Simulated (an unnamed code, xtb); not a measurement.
Redistribution: CHBrI2 + CHF2I → CHI3 + CHBrF2

Species: CHBrI2 (bromodiiodomethane) `BrC(I)I`, singlet; CHF2I `FC(F)I`, singlet; CHI3 `IC(I)I`, singlet; CHBrF2 (bromodifluoromethane) `FC(F)Br`, singlet. The partners trade Br for I; both sit on C, so the bond types are kept.

Shapes, held fixed at every level: PBE0-D4/def2-TZVP. Programs: unnamed code, xtb 6.7.1. The zero-point and thermal change to 298 K, harmonic and unscaled (PBE0-D4/def2-TZVP), is +0.2 kJ/mol.

```json
{"level": "GFN1-xTB", "kind": "semi-empirical", "ΔH(298 K) (kJ/mol)": "-5.3", "less CCSD(T)/def2-TZVPP": "+8.1"}
{"level": "SPW92/def2-TZVPP", "kind": "LDA", "ΔH(298 K) (kJ/mol)": "-9.0", "less CCSD(T)/def2-TZVPP": "+4.4"}
{"level": "PBE-D4/def2-TZVPP", "kind": "GGA", "ΔH(298 K) (kJ/mol)": "-8.9", "less CCSD(T)/def2-TZVPP": "+4.5"}
{"level": "r2SCAN-D4/def2-TZVPP", "kind": "meta-GGA", "ΔH(298 K) (kJ/mol)": "-9.5", "less CCSD(T)/def2-TZVPP": "+3.9"}
{"level": "PBE0-D4/def2-TZVPP", "kind": "global hybrid", "ΔH(298 K) (kJ/mol)": "-11.3", "less CCSD(T)/def2-TZVPP": "+2.1"}
{"level": "r2SCAN0-D4/def2-TZVPP", "kind": "global hybrid", "ΔH(298 K) (kJ/mol)": "-11.5", "less CCSD(T)/def2-TZVPP": "+1.9"}
{"level": "MP2/def2-SVP", "kind": "perturbation theory", "ΔH(298 K) (kJ/mol)": "-17.6", "less CCSD(T)/def2-TZVPP": "-4.2"}
{"level": "CCSD/def2-SVP", "kind": "coupled cluster or CI", "ΔH(298 K) (kJ/mol)": "-15.2", "less CCSD(T)/def2-TZVPP": "-1.8"}
{"level": "CCSD(T)/def2-TZVPP", "kind": "coupled cluster or CI", "ΔH(298 K) (kJ/mol)": "-13.4", "less CCSD(T)/def2-TZVPP": "0.0"}
```

The highest level, CCSD(T)/def2-TZVPP, gives ΔH(298 K) = -13.4 kJ/mol; the levels span -17.6 to -5.3. The column of differences is taken from that level and isn't an error. No measured value is set beside it here. For atoms past krypton def2 sets carry core potentials with scalar relativity. Relativity is left out for Br unless named. Correlated rows may include outer-core shells of Br, I, which these sets cover unevenly.

Time and hardware: 45 timed runs behind this, on 1 to 4 threads of various AMD EPYC, Arm Neoverse and Intel Xeon processors (where recorded). For example: PBE0-D4/def2-TZVPP single point in the unnamed code (3 runs, 5 atoms), 1.7 to 5 s each on 2 to 4 threads; CCSD(T)/def2-SVP single point in the unnamed code (3 runs, 5 atoms), 2.9 to 14 s each on 2 to 4 threads; CCSD(T)/def2-TZVPP single point in the unnamed code (3 runs, 5 atoms), 42 s to 4.8 min each on 2 to 4 threads. Some hosts were shared, and the unnamed code was a development build.
